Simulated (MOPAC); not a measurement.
MOPAC input (PM3):

```
PM3 FORCE THERMO(298,298) PRECISE LET UHF MS=0.5 GEO-OK AUX(PRECISION=9) THREADS=1
BrSn

Sn    0.00000000 1    0.00000000 1   -0.97687817 1
Br   -0.00000000 1    0.00000000 1    1.42625941 1
```

From the last part of the output:

```
    Br    2   1.183817   1.183838

          HEAT OF FORMATION =      14.470793 KCALS/MOLE

          ZERO POINT ENERGY       0.293 KCAL/MOL

           NORMAL COORDINATE ANALYSIS (Total motion = 1 Angstrom)

   Root No.       1

                 1 Sig

                 205.1

           1   -0.4023
           2    0.0000
           3    0.0000
           4    0.5977
           5   -0.0000
           6   -0.0000

           MASS-WEIGHTED COORDINATE ANALYSIS (NORMAL COORDINATES)

   Root No.       1

                 1 Sig

                 205.1

           1   -0.6343
           2    0.0000
           3    0.0000
           4    0.7731
           5   -0.0000
           6   -0.0000

          DESCRIPTION OF VIBRATIONS

 VIBRATION          1    1Sig        ATOM PAIR     ENERGY CONTRIBUTION    RADIAL
 FREQUENCY           205.12         Sn1 -- Br2        +100.0% (100.0%)    100.0%
 TRANSITION DIPOLE   2.6724
 TRAVEL (Ang.)       0.0830
 REDUCED MASS       47.7547
 EFFECTIVE MASS     94.5899
 FORCE CONSTANT      1.1838

      SYMMETRY NUMBER FOR POINT-GROUP C*v =  1

          SYSTEM IS A GROUND STATE

 BrSn

          MOLECULE IS LINEAR

          THERE ARE  1 GENUINE VIBRATIONS IN THIS SYSTEM
          THIS THERMODYNAMICS CALCULATION IS LIMITED TO
          MOLECULES WHICH HAVE NO INTERNAL ROTATIONS

                    CALCULATED THERMODYNAMIC PROPERTIES
                                          *
   TEMP. (K)   PARTITION FUNCTION   H.O.F.    ENTHALPY  HEAT CAPACITY ENTROPY
                                   KCAL/MOL   CAL/MOLE    CAL/K/MOL  CAL/K/MOL

 298.00  VIB.     0.1591D+01                   346.5799     1.8325     2.0858
         ROT.     0.3388D+04                   592.1869     1.9872    18.1395
         INT.     0.5391D+04                   938.7668     3.8197    20.2252
         TRA.     0.2706D+28                  1480.4672     4.9680    41.7609
         TOT.                       14.471    2419.2339     8.7877    61.9861

   *: NOTE: HEATS OF FORMATION ARE RELATIVE TO THE
            ELEMENTS IN THEIR STANDARD STATE AT 298K
              (=  Standard Enthalpy of Formation).

            Hvib:  Zero-point energy is not included.
                   frequencies of less than zero cm-1 are not included.
            Hrot = (3/2)RT
            Htra = (3/2)RT + pV = (5/2)RT

            Heat capacity is Cp, not Cv

          For more information, see: HTTP://OpenMOPAC.net/Manual/thermochemistry.html

           FORCE CONSTANT IN CARTESIAN COORDINATES (Millidynes/A)

    ATOM   CHEMICAL       X               Y               Z
   NUMBER   SYMBOL  FORCE CONSTANT  FORCE CONSTANT  FORCE CONSTANT

      1      Sn        1.183816        0.000286        0.000286
      2      Br        1.183817        0.000287        0.000287

 **********************
 *                    *
 * JOB ENDED NORMALLY *
 *                    *
 **********************

 == MOPAC DONE ==
```
